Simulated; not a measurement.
A set of 12 reactions (hydrolysis), with CCSD(T)/CBS values in kJ/mol:

```json
{"reaction": "`[OH][Ga]([Cl])[O][SiH3]` + H₂O → `[OH][Ga]([OH])[Cl]` + `O[SiH3]`", "ΔE": "16.8"}
{"reaction": "`C[BH][AlH][F]` + H₂O → `C[BH][AlH][OH]` + H–F", "ΔE": "50.5"}
{"reaction": "`C[SiH](F)CS` + H₂O → `O[SiH](F)CS` + CH₄", "ΔE": "-107.4"}
{"reaction": "`F[SiH]([AlH2])[GeH3]` + H₂O → `O[SiH](F)[AlH2]` + GeH₄", "ΔE": "-87.0"}
{"reaction": "`[ZnH][CH2]C1CO1` + H₂O → `OCC1CO1` + `[ZnH2]`", "ΔE": "82.9"}
{"reaction": "`NC1C=C1` + H₂O → `OC1C=C1` + NH₃", "ΔE": "6.4"}
{"reaction": "`CBNCF` + H₂O → `CBNCO` + H–F", "ΔE": "2.1"}
{"reaction": "`BOCF` + H₂O → `BOCO` + H–F", "ΔE": "-3.9"}
{"reaction": "`C[Si](C)(C)[Al]([F])[Cl]` + H₂O → `[OH][Al]([F])[Cl]` + `C[SiH](C)C`", "ΔE": "-126.5"}
{"reaction": "`SCO[SiH2]S` + H₂O → `OCO[SiH2]S` + H₂S", "ΔE": "9.1"}
{"reaction": "`CCC(N)F` + H₂O → `NC(F)CO` + CH₄", "ΔE": "38.0"}
{"reaction": "`[SiH3][GaH][Cl]` + H₂O → `[OH][GaH][Cl]` + SiH₄", "ΔE": "-45.2"}
```

Isolated molecules relaxed with PBE0-D4/def2-TZVP; ΔE leaves out vibrations. CBS: MP2 limit from def2 TZ/QZ plus the TZ coupled-cluster correction, frozen cores. This one scheme is used for every species. DFT in def2-TZVPP. For Ga, Ge outer-core shells are correlated without core-valence functions, which leaves a few kJ/mol of doubt a bond. Scalar relativity is left out up to krypton. One conformer a species, not always the lowest.

Problem. Give the mean, mean absolute and largest difference (level minus CCSD(T)/CBS, kJ/mol) for: r2SCAN-D4, PBE0-D4, ωB97X-V, ωB97M-V, B2PLYP, PBE, PBE0, HF/def2-TZVPP, MP2/def2-TZVPP, CCSD(T)/def2-TZVPP, HF/def2-QZVPP, MP2/def2-QZVPP, HF/CBS(def2), CCSD/CBS(def2). (Estimate.)

Solution. Computed: 
| level | mean | mean absolute | largest |
| --- | --- | --- | --- |
| r2SCAN-D4 | -3.5 | 5.3 | -11.6 |
| PBE0-D4 | 1.0 | 6.2 | 16.0 |
| ωB97X-V | -4.6 | 6.4 | -17.6 |
| ωB97M-V | -4.1 | 5.6 | -11.9 |
| B2PLYP | -6.0 | 7.5 | -12.1 |
| PBE | -0.1 | 8.1 | 17.1 |
| PBE0 | -0.9 | 6.3 | -14.7 |
| HF/def2-TZVPP | -12.4 | 16.9 | -37.8 |
| MP2/def2-TZVPP | -3.1 | 4.3 | -12.8 |
| CCSD(T)/def2-TZVPP | -3.4 | 3.4 | -8.0 |
| HF/def2-QZVPP | -12.2 | 17.2 | -37.2 |
| MP2/def2-QZVPP | -1.1 | 4.4 | 9.4 |
| HF/CBS(def2) | -12.1 | 17.2 | -37.1 |
| CCSD/CBS(def2) | -1.0 | 1.7 | -4.4 |

The largest T1 diagnostic in the set is 0.016, for `[ZnH2]` (customary mark 0.02).

CCSD(T)/CBS is a level of theory with its own doubt, and the functionals carry their triple-zeta basis error, so these figures describe this set and don't rank the functionals.

Wall-clock times of runs on species here (2 to 16 atoms): PBE0-D4/def2-TZVPP single point (34 runs), 0.15 to 6.5 s each on 2 to 4 threads, plus one NVIDIA H100 GPU for 2 of the runs; wB97X-V/def2-TZVPP single point (34 runs), 0.4 to 14 s each on 2 to 4 threads, plus one NVIDIA H100 GPU for 2 of the runs; MP2/def2-QZVPP single point (23 runs), 4.3 to 43 s each on 2 to 4 threads, plus one NVIDIA H100 GPU for 2 of the runs; PBE0-D4/def2-TZVP vibrational analysis (25 runs), 0.8 s to 4.1 min each on 2 to 4 threads, plus one NVIDIA H100 GPU for one of the runs. They ran on various AMD EPYC, Arm Neoverse and Intel Xeon processors (where recorded). Some hosts and some GPUs were shared with other jobs. The program was a development build.
